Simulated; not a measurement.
Program: an electronic-structure code. Geometries: PBE0-D4/def2-TZVP. ΔE: electronic, gas phase. CCSD(T)/CBS is the MP2 limit (def2-TZVPP, def2-QZVPP) plus CCSD(T) − MP2 in def2-TZVPP, frozen cores. This one scheme is used for every species. Functionals use def2-TZVPP. Scalar relativity is left out up to krypton.

Consider the formal exchange of groups at the Si–Zn bond: `C[SiH](F)[ZnH]` + `C#C` → `C[SiH2]F` + `C#[C][ZnH]`.

`C[SiH](F)[ZnH]`:

```xyz
9

C     0.332   -0.550    1.233
Si    0.447    0.453   -0.339
F     1.729   -0.089   -1.169
Zn   -1.478    0.331   -1.768
H    -0.476   -0.165    1.862
H     0.128   -1.603    1.028
H     1.264   -0.483    1.802
H     0.783    1.859    0.044
H    -2.729    0.248   -2.693
```

`C#C`:

```xyz
4

C    -0.302    0.436    0.276
C     0.302   -0.436   -0.276
H    -0.841    1.213    0.768
H     0.841   -1.213   -0.768
```

`C[SiH2]F`:

Z-matrix (Å, degrees):
```
C
Si 1 1.853
H 1 1.094 2 110.1
H 1 1.092 2 111.0 3 -119.6
H 1 1.092 2 111.1 3 119.7
F 2 1.604 1 109.4 3 179.8
H 2 1.485 1 111.5 3 61.3
H 2 1.485 1 111.5 3 -61.7
```

`C#[C][ZnH]`:

Cartesian coordinates in Å:
```
C 1.102 -0.163 -1.108
C 0.253 -0.040 -0.254
Zn -1.067 0.156 1.073
H 1.850 -0.270 -1.861
H -2.138 0.317 2.150
```

(1) Is it downhill or uphill in electronic energy at CCSD(T)/CBS, and by how much? (Best estimate.)

(2) What do these levels give: r2SCAN-D4, PBE, r2SCAN, MP2/def2-TZVPP, MP2/CBS(def2), CCSD/CBS(def2)? (Best estimate.)

Largest T1 diagnostic among the species: 0.016.

Results:

(1) Computed: Downhill: ΔE = -48.4 kJ/mol.

(2) The program gave: r2SCAN-D4 -48.0, PBE -35.7, r2SCAN -48.5, MP2/def2-TZVPP -64.6, MP2/CBS(def2) -55.6, CCSD/CBS(def2) -47.8 kJ/mol.

From PBE to PBE0 (25 % exact exchange), in def2-TZVPP and without D4, ΔE moves by −5.1 kJ/mol.

Wall-clock times of runs on species here (4 to 9 atoms): CCSD(T)/def2-TZVPP single point (2 runs), 1.1 to 1.9 s each on 2 threads, plus one NVIDIA H100 GPU for one of the runs; r2SCAN-D4/def2-TZVPP single point (4 runs), 0.65 to 3.4 s each on 2 to 4 threads; CCSD(T)/def2-QZVPP single point, 10 s on 2 threads; PBE0-D4/def2-TZVP vibrational analysis (2 runs), 6 to 59 s each on 2 threads. They ran on various AMD EPYC, Arm Neoverse and Intel Xeon processors (where recorded). Some hosts and some GPUs were shared, so the times are rough. The program was a development build.
